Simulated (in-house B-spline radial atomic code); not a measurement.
Successive ionisation energies of californium; each step leads to the configuration of the next row (after the last: bare). Dirac energy differences include first-order Breit, QED and recoil terms. NIST's values go from ground level to ground level; the uncertainty of those that are theory runs from under 0.1 % in few-electron ions to several per cent in heavy many-electron ones. Computed with an all-electron radial atomic-structure program (B-spline basis): Dirac-Hartree-Fock, average of the configuration, finite nuclei.

```
  ion  configuration  ionisation energy (eV)  tabulated value (eV)    tabulated kind  computed minus tabulated (eV)  highest orbital  largest mean radius (bohr)
Cf82+   [Ne] 3s2 3p4                 12130.6                 11650  tabulated theory                            481            3p3/2                     0.13322
Cf83+   [Ne] 3s2 3p3                 12314.0                 11820  tabulated theory                            494            3p3/2                      0.1327
Cf84+   [Ne] 3s2 3p2                 12498.3                 13450  tabulated theory                           -952            3p3/2                     0.13219
Cf85+   [Ne] 3s2 3p1                       ?                     ?  tabulated theory                              ?                ?                           ?
Cf86+       [Ne] 3s2                 14082.5                 14080  tabulated theory                              3            3s1/2                     0.12451
Cf87+       [Ne] 3s1                 14279.4                 14280  tabulated theory                             -1            3s1/2                     0.12409
Cf88+   [He] 2s2 2p6                 30816.6                 29000  tabulated theory                           1817            2p3/2                    0.051053
Cf89+   [He] 2s2 2p5                 31320.3                 29500  tabulated theory                           1820            2p3/2                    0.050784
Cf90+   [He] 2s2 2p4                       ?                     ?  tabulated theory                              ?                ?                           ?
Cf91+   [He] 2s2 2p3                 32339.5                 30500  tabulated theory                           1839            2p3/2                    0.050253
Cf92+   [He] 2s2 2p2                       ?                     ?  tabulated theory                              ?                ?                           ?
Cf93+   [He] 2s2 2p1                 33374.7                 37100  tabulated theory                          -3725            2p3/2                    0.049734
Cf94+       [He] 2s2                 37929.9                 37900  tabulated theory                             30            2s1/2                    0.049427
Cf95+       [He] 2s1                 38442.3               38443.5  tabulated theory                             -1            2s1/2                    0.049246
Cf96+            1s2                150582.7                150593  tabulated theory                            -10            1s1/2                    0.012337
Cf97+            1s1                153122.2                153124  tabulated theory                             -2            1s1/2                    0.012272
```

Question: Fill in the row of Cf85+.

Answer: ionisation energy (eV): 12683.8; tabulated value (eV): 13660; computed minus tabulated (eV): -976; highest orbital: 3p3/2; largest mean radius (bohr): 0.13168.

Question: Fill in the row of Cf90+.

Answer: ionisation energy (eV): 31827.9; tabulated value (eV): 30000; computed minus tabulated (eV): 1828; highest orbital: 2p3/2; largest mean radius (bohr): 0.050517.

Question: Fill in the row of Cf92+.

Answer: ionisation energy (eV): 32855.1; tabulated value (eV): 36500; computed minus tabulated (eV): -3645; highest orbital: 2p3/2; largest mean radius (bohr): 0.049992.

Question: Where is the largest jump?

Answer: From Cf95+ to Cf96+, by a factor of 3.92 (38442 to 150580 eV); the highest orbital goes from 2s1/2 to 1s1/2.

Where a p, d or f electron is removed, the computed value is a mean over both j, so it misses the tabulated one by a part of the spin-orbit splitting; averaging over terms and missing correlation add to the gap, relatively most at low charge.

Time and hardware: 16 timed runs behind this took 0.13 to 0.56 s of wall time each (median 0.32 s), on one thread (processor not recorded).
